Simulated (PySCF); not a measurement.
## `F[SiH2][SiH2]O[SiH2]C[SiH3]`, CH11FOSi4

Geometry (Å), atoms numbered from 1 in this order:
```xyz
18

F    -3.689    2.293    0.064
Si   -2.156    1.770   -0.010
Si   -2.281   -0.480   -0.434
O    -0.738   -0.975   -0.483
Si    0.602   -1.881   -0.551
C     2.015   -0.738   -1.088
Si    2.271    0.801   -0.006
H    -1.620    2.214    1.280
H    -1.590    2.642   -1.042
H    -2.953   -1.296    0.590
H    -2.876   -0.855   -1.726
H     0.364   -2.951   -1.524
H     0.803   -2.424    0.793
H     2.936   -1.320   -1.105
H     1.843   -0.416   -2.116
H     2.595    0.402    1.367
H     3.396    1.577   -0.546
H     1.070    1.644   -0.004
```

Theory: GIAO HF/ANO-RCC-VDZP magnetisability, rotational g tensor and spin-rotation constants, non-relativistic, gas phase (PySCF). Geometry: GFN2-xTB.

(1) How diamagnetic is it, and how anisotropic?

(2) Split it along the inertial axes a, b, c into diamagnetic and paramagnetic parts about the centre of mass, with the quadrupole moment.

(3) And the rotational g tensor?

Answers

(1) Isotropic -1441 × 10⁻³⁰ J/T², or -86.8 × 10⁻⁶ cm³/mol; principal values -1639, -1361, -1323 × 10⁻³⁰ J/T², anisotropy 299 × 10⁻³⁰ J/T² (root of half the summed squared differences of the principal values). The susceptibility is in cgs units.

(2) 
```csv
axis,χ (10⁻⁶ cm³/mol),diamagnetic (10⁻⁶ cm³/mol),paramagnetic (10⁻⁶ cm³/mol),summed x² of all electrons (Å²),quadrupole Θ (D Å)
a,-98.7,-883.8,785.1,462.9,-8.39
b,-81.8,-2103.1,2021.4,175.5,+2.79
c,-79.9,-2708.3,2628.4,32.8,+5.61
```
Anisotropies 2χaa − χbb − χcc = -35.7 and 2χbb − χaa − χcc = +15.1 × 10⁻⁶ cm³/mol. Θ is traceless in Buckingham's convention.

(3) 
| axis | rotational constant (GHz) | g | nuclear part | electronic part |
| --- | --- | --- | --- | --- |
| a | 1.6859 | -0.0288 | 0.5931 | -0.6218 |
| b | 0.5849 | -0.0164 | 0.5390 | -0.5554 |
| c | 0.4498 | -0.0134 | 0.5420 | -0.5554 |

Asymmetric top; isotopes 12C, 19F, 1H, 16O, 28Si; no vibrational averaging.

The PySCF run behind this (18 atoms in its input) needed 52 s (wall time) on one thread of Intel Xeon Platinum 8488C, with a peak memory of 0.85 GiB. The host was shared with other jobs.
